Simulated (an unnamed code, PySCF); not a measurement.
Energy difference 4 R1 → 4 P1 + P2, each structure at its B3LYP-D3(BJ)/def2-TZVP stationary point, reached from a drawn start (curvature not checked).
R1: C2H6 (SMILES CC), charge 0, multiplicity 1.
P1, CH4 (SMILES C) (charge 0, multiplicity 1, Z-matrix in Å and degrees):
```
C
H 1 1.0893
H 1 1.0893 2 109.47
H 1 1.0893 2 109.47 3 -120.00
H 1 1.0893 2 109.47 3 120.00
```
P2: C4H8 (SMILES C1CCC1), charge 0, multiplicity 1.

P less R. No zero-point or thermal terms.

Cores are frozen in the correlated methods. CBS: X⁻³ extrapolation of the correlation energy, Hartree–Fock from the larger set.

Run with the unnamed code (Gaussian orbitals); PySCF for the D3/D4 terms. No computed number here is a measurement.

PBE/def2-TZVPP gives 19.66 kcal/mol for the reaction energy.

Problem. How do the other levels lie against it? Give each less PBE: PBE-D3(BJ)/def2-TZVPP, r2SCAN/def2-TZVPP, PBE0/def2-TZVPP, wB97M-V/def2-TZVPP, B2PLYP/def2-TZVPP, MP2/CBS(cc-pVTZ, cc-pVQZ), MP2/CBS(cc-pVTZ, cc-pVQZ) + ΔCCSD(T)/cc-pVTZ.

Solution. PBE-D3(BJ)/def2-TZVPP 0.32; r2SCAN/def2-TZVPP 0.91; PBE0/def2-TZVPP 1.28; wB97M-V/def2-TZVPP -0.01; B2PLYP/def2-TZVPP 0.81; MP2/CBS(cc-pVTZ, cc-pVQZ) -0.42; MP2/CBS(cc-pVTZ, cc-pVQZ) + ΔCCSD(T)/cc-pVTZ 0.28 kcal/mol. 5 of 7 lie above PBE; the widest gap is to PBE0/def2-TZVPP.

The unnamed code is a program for electronic structure.
